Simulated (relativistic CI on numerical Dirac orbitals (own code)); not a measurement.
**Sensitivity of the levels of Pa¹⁴⁺ to α and to the nuclear radius**

These numbers are calculated, not measured: Dirac-Coulomb-Breit CI, separate exchange-only KLI orbitals for each configuration, derivatives by finite differences, unscaled Slater integrals, QED left out (own radial code, finite nucleus).

Configurations in the expansion (outside the closed core [Kr] 4d10 4f14): 5s²5p⁶5d⁹, 5s²5p⁶5d⁸5f, 5s²5p⁵5d¹⁰, 5s²5p⁶5d⁸6s, 5s²5p⁶5d⁸6p, 5s²5p⁶5d⁷6s², 5s5p⁶5d¹⁰, 5s²5p⁵5d⁹5f. Levels of other configurations are missing.

With x = (α/α₀)² − 1 an excitation energy changes as ω = ω₀ + qx; K = 2q/ω₀ is the relative enhancement. Terms are leading LS components, so labels can repeat. The field-shift factor is F = δν/δ⟨r²⟩ for the transition from the lowest level.

Lowest level 5s²5p⁶5d⁹ ²D5/2.

```tsv
Level	ω₀ (cm⁻¹)	q (cm⁻¹)	F (GHz/fm²)
5s²5p⁶5d⁹ ²D3/2	65265	64770	7.12
5s²5p⁶5d⁸6s ⁴F9/2	580531	-299200	860
5s²5p⁶5d⁸6s ²F7/2	592394	-292400	841
5s²5p⁶5d⁸6s ²D5/2	599479	-298900	855
5s²5p⁶5d⁸6s ²D3/2	604204	-294700	848
5s²5p⁶5d⁸6s ⁴P1/2	632035	-291500	856
5s²5p⁶5d⁸6s ⁴F7/2	646291	-234900	858
5s²5p⁶5d⁸6s ⁴F5/2	646925	-233800	863
5s²5p⁶5d⁸6s ⁴P3/2	661404	-234700	867
5s²5p⁶5d⁸6s ⁴P5/2	663174	-232200	855
5s²5p⁶5d⁸6s ²P3/2	671554	-230700	853
5s²5p⁶5d⁸6s ²G9/2	673881	-236100	861
5s²5p⁶5d⁸6s ²G7/2	675939	-233300	856
```

At this charge energies of transitions that change n are usually good to better than 1 %, and those within a shell (Δn = 0) to a few per cent. Levels and lines within the n = 5 or 6 shells can be off by up to 10 % or somewhat more, and those that change n by about 2 %, since core polarisation is missing.

Which transition from the lowest level has the largest |K|?

5s²5p⁶5d⁹ ²D3/2 at 65265 cm⁻¹, K = 1.98.
